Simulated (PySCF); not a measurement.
Species: C8H11P.
Structure used (PBE0-D3(BJ)/def2-SVP), in Å, numbered top down from 1:
```
atom  x, y, z in Å
C1    -2.0201    1.2379    0.4459
P2    -1.2632    0.5462   -1.0991
C3    -2.0391   -1.1273   -1.0923
C4     0.4302    0.1961   -0.4679
C5     1.2889    1.2937   -0.2978
C6     2.5918    1.1208    0.1592
C7     3.0726   -0.1603    0.4332
C8     2.2383   -1.2600    0.2495
C9     0.9268   -1.0839   -0.1938
H10   -1.9279    0.5499    1.3009
H11   -1.5246    2.1864    0.6999
H12   -3.0843    1.4526    0.2627
H13   -1.5922   -1.7536   -1.8788
H14   -1.9546   -1.6442   -0.1229
H15   -3.1061   -1.0070   -1.3333
H16    0.9303    2.3006   -0.5349
H17    3.2411    1.9899    0.2914
H18    4.0983   -0.2999    0.7826
H19    2.6079   -2.2678    0.4556
H20    0.2906   -1.9618   -0.3231
```

Method used: TDDFT CAM-B3LYP/def2-SVPD, vertical, gas phase, core orbitals frozen in the response (PySCF 2.14.0, density-fitted response routines).

| state | E (eV) | E (hartree) | f | main configurations (H = HOMO, L = LUMO) |
| --- | --- | --- | --- | --- |
| S1 | 5.20 | 0.1910 | 0.0039 | H→L+1 (54%), H-1→L (27%), H-2→L+1 (9%) |
| S2 | 5.28 | 0.1939 | 0.173 | H→L (87%) |
| S3 | 6.08 | 0.2233 | 0.062 | H→L+1 (37%), H-1→L (32%), H-2→L+1 (24%) |
| S4 | 6.27 | 0.2304 | 0.018 | H-2→L (37%), H-1→L+1 (28%), H→L+2 (15%) |
| S5 | 6.32 | 0.2323 | 0.064 | H→L+2 (52%), H-1→L+1 (17%), H-2→L (11%) |
| S6 | 6.56 | 0.2411 | 0.034 | H→L+3 (61%), H→L+2 (17%) |
| S7 | 6.79 | 0.2495 | 0.122 | H→L+4 (52%), H→L+6 (13%), H→L+9 (8%) |
| S8 | 7.00 | 0.2573 | 0.581 | H-1→L+1 (43%), H-2→L (32%) |
| S9 | 7.05 | 0.2591 | 0.302 | H-2→L+1 (44%), H-1→L (25%) |
| S10 | 7.19 | 0.2644 | 0.141 | H→L+5 (26%), H→L+4 (12%), H→L+8 (11%) |

Triplets (Tamm–Dancoff): T1 3.92 eV, H→L (48%), H-1→L+1 (24%), H-2→L (21%); T2 4.62 eV, H→L+1 (43%), H-1→L (18%), H-2→L+1 (17%); T3 4.65 eV, H-1→L+1 (55%), H→L (21%), H→L+1 (11%); T4 5.04 eV, H-1→L (74%), H→L+1 (18%).

The lowest singlet lies at 5.20 eV (238 nm, ultraviolet) and is very weak; its leading configuration is HOMO→LUMO+1 (54%). The most intense listed level is S8 at 7.00 eV (177 nm, f = 0.581), 1.80 eV above S1. Löwdin shares by element: HOMO phosphorus 46%, carbon 27% or more (atoms not listed hold the other 27%); LUMO carbon 62% or more (atoms not listed hold the other 38%). The oscillator strengths of these states sum to 1.502; summed over the whole spectrum of an exact calculation they would give the number of electrons, 74 (Thomas–Reiche–Kuhn). Of the 10 states listed, 9 reach f = 0.01 and none stays under 0.0005. The listed states span 2.00 eV, and the widest gap between neighbours is 0.80 eV (S2 to S3). The vertical ionisation energy (ΔSCF) is 8.11 eV, 0.92 eV above S10. Only the lowest 10 singlets were computed, as vertical energies without vibronic structure.

Hardware: AMD EPYC 7R13, one thread, shared host with 128 logical CPUs at a one-minute load of 28. Cost: 2.8 min wall, 1.7 GiB resident at most.

One conformer stands for the species.
